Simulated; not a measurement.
All-electron atom: At- in [Rn]. Method: scalar-relativistic Kohn-Sham, PBEsol, spin-unpolarised, spherical densities, finite nucleus; Fermi nuclear charge, rms radius 5.5391 fm; Watson sphere of charge +1 and radius 4.22 bohr; computed with a radial shooting solver on a logarithmic mesh with Libxc functionals.

Normalised radial functions P(r) = r R(r), r in bohr:

r,4d,4f,6s
0.001276,0.0001,0.0000,0.0489
0.001485,0.0001,0.0000,0.0540
0.001729,0.0002,0.0000,0.0593
0.002029,0.0003,0.0000,0.0651
0.002362,0.0004,0.0000,0.0707
0.00275,0.0006,0.0000,0.0763
0.003201,0.0008,0.0000,0.0817
0.003727,0.0013,0.0000,0.0867
0.004339,0.0019,0.0000,0.0909
0.005091,0.0029,0.0000,0.0940
0.005927,0.0043,0.0000,0.0953
0.0069,0.0064,0.0001,0.0942
0.008033,0.0096,0.0001,0.0902
0.009352,0.0142,0.0002,0.0826
0.01097,0.0213,0.0003,0.0699
0.01278,0.0313,0.0005,0.0529
0.01487,0.0455,0.0009,0.0307
0.01731,0.0658,0.0016,0.0036
0.02016,0.0942,0.0028,-0.0276
0.02365,0.1356,0.0048,-0.0630
0.02754,0.1891,0.0081,-0.0959
0.03206,0.2593,0.0134,-0.1239
0.03732,0.3487,0.0221,-0.1418
0.04345,0.4584,0.0357,-0.1439
0.05099,0.5934,0.0583,-0.1239
0.05936,0.7332,0.0912,-0.0809
0.0691,0.8707,0.1397,-0.0165
0.08044,0.9843,0.2090,0.0613
0.09365,1.0452,0.3046,0.1374
0.109,1.0198,0.4310,0.1919
0.1279,0.8652,0.5996,0.2029
0.1489,0.5774,0.7905,0.1547
0.1734,0.1580,1.0013,0.0507
0.2019,-0.3544,1.2140,-0.0866
0.235,-0.8885,1.4036,-0.2156
0.2758,-1.3743,1.5473,-0.2879
0.321,-1.6737,1.6042,-0.2568
0.3737,-1.7630,1.5692,-0.1221
0.4351,-1.6433,1.4438,0.0818
0.5065,-1.3664,1.2452,0.2878
0.5944,-0.9949,0.9891,0.4223
0.692,-0.6518,0.7362,0.4124
0.8056,-0.3761,0.5050,0.2543
0.9378,-0.1889,0.3165,-0.0159
1.092,-0.0813,0.1795,-0.3271
1.281,-0.0278,0.0876,-0.6127
1.492,-0.0082,0.0391,-0.7839
1.736,-0.0020,0.0152,-0.8350
2.021,-0.0004,0.0050,-0.7781
2.353,-0.0001,0.0014,-0.6478
2.74,0.0000,0.0003,-0.4866
3.215,0.0000,0.0001,-0.3232
3.743,0.0000,0.0000,-0.1972
4.357,0.0000,0.0000,-0.1072
5.072,0.0000,0.0000,-0.0508
5.905,0.0000,0.0000,-0.0207
6.929,0.0000,0.0000,-0.0067
8.067,0.0000,0.0000,-0.0019
9.391,0.0000,0.0000,-0.0004

4d: eigenvalue -486.67 eV, 1 radial node at r = 0.182 bohr, <r> = 0.406 bohr, 90 % of the charge inside 0.604 bohr. 4f: eigenvalue -192.70 eV, 0 radial nodes, <r> = 0.418 bohr, 90 % of the charge inside 0.657 bohr. 6s: eigenvalue -17.919 eV, 5 radial nodes at r = 0.0176, 0.0715, 0.184, 0.411, 0.930 bohr, <r> = 1.98 bohr, 90 % of the charge inside 2.89 bohr.

The run behind this took 0.22 s (wall time) on one thread of Arm Neoverse V2. The host was shared with other jobs, which can slow a run.
